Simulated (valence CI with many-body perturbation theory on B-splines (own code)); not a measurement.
Results of a calculation; reference values are marked as such.
Pd VIII: what the settings do

Level of theory: valence CI with perturbative core correlation (CI+MBPT): three valence electrons over a frozen Dirac-Fock core [Kr], a basis of 6 s, 6 p, 5 d, 5 f, 1 g functions for each j, with the one-electron correlation potential Σ1, the two-electron term Σ2, the three-electron term Σ3, Breit, model QED; selected CI, second order for the rest, scaled by the run's own slope (own B-spline code, finite nucleus).

No measured levels were compared; by estimate terms of the open shell hold to 2 to 4 % of their energy, and close levels can change places; different configurations can be misplaced against each other by 1,000 to 8,000 cm⁻¹. Only levels of the ground parity were solved; by the run's estimate the other parity begins above the list, which can be wrong where configurations are misplaced.

The reference run has the lowest level 4d³ ⁴F_3/2 and an ionisation energy of 121.175 eV. Its largest variational space holds 4110 state functions.

Names give the largest LS component (configuration and term), which can be under half, so a name can repeat, a term be missing and a line seem to break the LS rules; names also repeat where a configuration has a term twice. Letters in brackets count levels of one name in rising energy.

Changed runs:
A. QED terms on → off; logarithmic knot step 0.27 → 0.33
B. correlating orbitals by l 3 3 3 3 1 → 4 4 0 0 0
C. natural orbitals for correlation on → off
D. highest l in the core sums 6 → 2 (bad on purpose)

Excitation energies of the reference run in cm⁻¹, and shifts in cm⁻¹:

```tsv
Level	Reference	A	B	C	D
4d³ ⁴F_5/2	2459	-10	-32	-27	+122
4d³ ⁴F_7/2	5267	-19	-30	-25	+196
4d³ ⁴F_9/2	8128	-26	+15	+17	+236
4d³ ⁴P_3/2	16881	-4.9	+804	+646	-1912
4d³ ⁴P_1/2	17320	-10	+662	+511	-1608
4d³ ²G_7/2	20154	-17	+1030	+942	+591
4d³ ⁴P_5/2	21014	-23	+609	+452	-1461
4d³ ²G_9/2	21132	-15	+1067	+978	+1337
4d³ ²D_3/2 [a]	25347	-19	+1312	+1109	-2740
4d³ ²P_1/2	26777	-23	+1459	+1295	-2782
4d³ ²H_11/2	28033	-26	+1239	+1135	+2859
4d³ ²H_9/2	28564	-35	+1150	+1051	+2102
Ionisation energy (eV)	121.175	-0.011	+0.023	-0.010	-1.011
```

Run times: 5 timed runs behind this took 19 to 37 s of wall time each (median 31 s), on one thread of Arm Neoverse V2. The hosts were shared, so the times are rough.
